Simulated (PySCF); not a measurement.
**Ions at one geometry of [Hf(CN)3]+**

PySCF 2.14.0, RKS PBE0, Hf def2-SVP with ECP60, C def2-SVP, N def2-SVP; non-relativistic Hamiltonian with scalar-relativistic core potentials where named; density fitting; no spin-orbit coupling; singlets restricted, open shells unrestricted. The geometry is relaxed for charge +1, singlet, vacuum:

```xyz
7

Hf    0.0000    0.0000   -0.8283
C     1.9093    0.0000    0.0805
N     2.9954    0.0000    0.5155
C    -0.9546    1.6535    0.0805
N    -1.4977    2.5941    0.5155
C    -0.9547   -1.6535    0.0805
N    -1.4977   -2.5941    0.5155
```

Energies count from the relaxed state; an electron taken off or put on is at rest in vacuum. Charges and spins are Mulliken's.

| state | energy (eV) | spin squared | charge on Hf1 (e) | spin on Hf1 (e) | dipole about the centre of mass (D) |
| --- | --- | --- | --- | --- | --- |
| charge +1, singlet, vacuum | 0.00 | 0.00 | 1.66 | 0.00 | 6.26 |
| charge +2, doublet, vacuum | 17.12 | 0.80 | 1.87 | -0.15 | 3.19 |

**Question.** What does the state charge 0, doublet, vacuum give?

**Answer.** energy (eV) -8.35, spin squared 0.75, charge on Hf1 (e) 1.14, spin on Hf1 (e) 1.03, dipole about the centre of mass (D) 5.84.

With an electron taken off (doublet) the charges change, summed by element, by Hf +0.21 e, C +0.32 e, N +0.47 e. The vertical ionisation energy is 17.12 eV, against −ε(HOMO) = 15.24 eV of the relaxed state. The level lies 1.9 eV too high, as is usual for semilocal functionals and global hybrids, which keep a self-interaction error.

With an electron put on (doublet) the charges change, summed by element, by Hf -0.52 e, C -0.04 e, N -0.44 e. The vertical electron affinity is 8.35 eV, against −ε(LUMO) = 10.04 eV of the relaxed state.

Open shells may have lower solutions than those found.

Cost: 4 timed runs behind this (inputs of 7 atoms) took 3.6 to 72 s of wall time each, on 2 threads of Arm Neoverse V1. The hosts were shared with other jobs, which can slow a run.
